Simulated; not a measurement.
Consider the formal hydrolysis of a C–O bond: `CCOC(F)(F)F` + H₂O → `CCO` + `OC(F)(F)F`.

Computed with an electronic-structure code on PBE0-D4/def2-TZVP structures; ΔE is electronic, products minus reactants. CBS: MP2 limit from def2 TZ/QZ plus the TZ coupled-cluster correction, frozen cores. This one scheme is used for every species. Functionals use def2-TZVPP. HSE06 is defined as in plane-wave codes. Each species was taken in one conformer, which may not be the lowest.

Is it downhill or uphill in electronic energy at CCSD(T)/CBS, and by how much? (Estimate.)

The calculation gave: Uphill: ΔE = +19.7 kJ/mol.

What do these levels give: BLYP-D4, HSE06-D4, B2PLYP, BLYP, CAM-B3LYP, MP2/def2-QZVPP? (An estimate is asked.)

The calculation gave: BLYP-D4 14.4, HSE06-D4 12.0, B2PLYP 13.3, BLYP 8.6, CAM-B3LYP 12.2, MP2/def2-QZVPP 19.6 kJ/mol.

Largest T1 diagnostic among the species: 0.011.

The D4 term adds +4.7 kJ/mol with B3LYP and +2.9 kJ/mol with PBE0; it sums over pairs of atoms, weighted by their polarisabilities, and B3LYP, whose exchange is more repulsive, gets the larger term. In def2-TZVPP, CCSD(T) changes the Hartree–Fock value by +6.3 kJ/mol (the triples alone add +1.1 kJ/mol) and MP2 changes it by +7.2 kJ/mol.

B3LYP here is the variant with VWN-RPA as its local correlation; programs differ in this.

Wall-clock times of runs on species here (3 to 12 atoms): CCSD(T)/def2-QZVPP single point, 1.4 s on 2 threads; PBE0-D4/def2-TZVP vibrational analysis (4 runs), 0.8 s to 1.7 min each on 2 threads, plus one NVIDIA H100 GPU for one of the runs. The processor wasn't recorded. Some GPUs were shared with other jobs. The program was a development build.
